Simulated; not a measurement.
Reactions of BH₃OZn, SMILES `[BH2][Zn][OH]`.

Isolated molecules relaxed with PBE0-D4/def2-TZVP; ΔE leaves out vibrations. CCSD(T)/CBS is the MP2 limit (def2-TZVPP, def2-QZVPP) plus CCSD(T) − MP2 in def2-TZVPP, frozen cores. This one scheme is used for every species, atoms too. DFT in def2-TZVPP. No spin–orbit coupling; open shells (•) take unrestricted orbitals. Spin–orbit coupling would lower the free atoms: a little for B, O. Bonds to Ga, Se, Zn are less sure, by a few kJ/mol each and by 10 to 20 or more in all where they break to atoms, as the def2 sets lack core-valence functions. Scalar relativity is left out up to krypton. One conformer a species, not always the lowest. Close contacts that the SMILES don't draw, and that count in the energies: Se···B 2.25 Å in `B[SiH](F)[SeH]`.

```json
{"reaction": "`[BH2][Zn][OH]` + `N[SiH](F)[SeH]` → `[NH2][Zn][OH]` + `B[SiH](F)[SeH]`", "CCSD(T)/CBS(def2) (kJ/mol)": "52"}
{"reaction": "`[BH2][Zn][OH]` + `[SiH3]B1CO1` → `BB1CO1` + `[OH][Zn][SiH3]`", "CCSD(T)/CBS(def2) (kJ/mol)": "-49"}
{"reaction": "`[BH2][Zn][OH]` + `CCOBF` → `[BH2][Zn][F]` + `CCOBO`", "CCSD(T)/CBS(def2) (kJ/mol)": "-27"}
{"reaction": "`[BH2][Zn][OH]` + H₂S → `[OH][Zn][SH]` + BH₃", "CCSD(T)/CBS(def2) (kJ/mol)": "-101"}
{"reaction": "`[BH2][Zn][OH]` + `C[O][GaH][OH]` → `[BH2][GaH][OH]` + `C[O][Zn][OH]`", "CCSD(T)/CBS(def2) (kJ/mol)": "?"}
{"reaction": "`[BH2][Zn][OH]` + NH₃ → `[BH2][Zn][NH2]` + H₂O", "CCSD(T)/CBS(def2) (kJ/mol)": "31"}
{"reaction": "`[BH2][Zn][OH]` + `FC[SiH2][ZnH]` → `[BH2][Zn][SiH2][ZnH]` + `OCF`", "CCSD(T)/CBS(def2) (kJ/mol)": "49"}
{"reaction": "`[BH2][Zn][OH]` + H₂Se → `[OH][Zn][SeH]` + BH₃", "CCSD(T)/CBS(def2) (kJ/mol)": "?"}
{"reaction": "`[BH2][Zn][OH]` → B• + 3 H• + O• + Zn (atom)", "CCSD(T)/CBS(def2) (kJ/mol)": "1678"}
{"reaction": "`[BH2][Zn][OH]` + CH₃SH → `C[S][Zn][OH]` + BH₃", "CCSD(T)/CBS(def2) (kJ/mol)": "?"}
```

(1) Fill in the missing values. (Estimate.)

Largest T1 diagnostic: 0.017, for Zn (atom).

## Answers

(1) The calculation gave: `[BH2][Zn][OH]` + `C[O][GaH][OH]` → `[BH2][GaH][OH]` + `C[O][Zn][OH]`: +42.6 kJ/mol; `[BH2][Zn][OH]` + H₂Se → `[OH][Zn][SeH]` + BH₃: -120.6 kJ/mol; `[BH2][Zn][OH]` + CH₃SH → `C[S][Zn][OH]` + BH₃: -88.7 kJ/mol.

Wall times of runs on species here (3 to 12 atoms): PBE0-D4/def2-TZVPP single point (26 runs), 0.2 to 4.7 s each on 2 to 4 threads, plus one NVIDIA H100 GPU for one of the runs; CCSD(T)/def2-QZVPP single point (7 runs), 1.4 to 30 s each on 2 to 4 threads, plus one NVIDIA H100 GPU for one of the runs; MP2/def2-QZVPP single point (8 runs), 4.3 to 25 s each on 2 to 4 threads; PBE0-D4/def2-TZVP vibrational analysis (23 runs), 0.8 s to 2.5 min each on 2 to 4 threads, plus one NVIDIA H100 GPU for 2 of the runs. They ran on various AMD EPYC, Arm Neoverse and Intel Xeon processors (where recorded). Some hosts and some GPUs were shared with other jobs. The program was a development build.
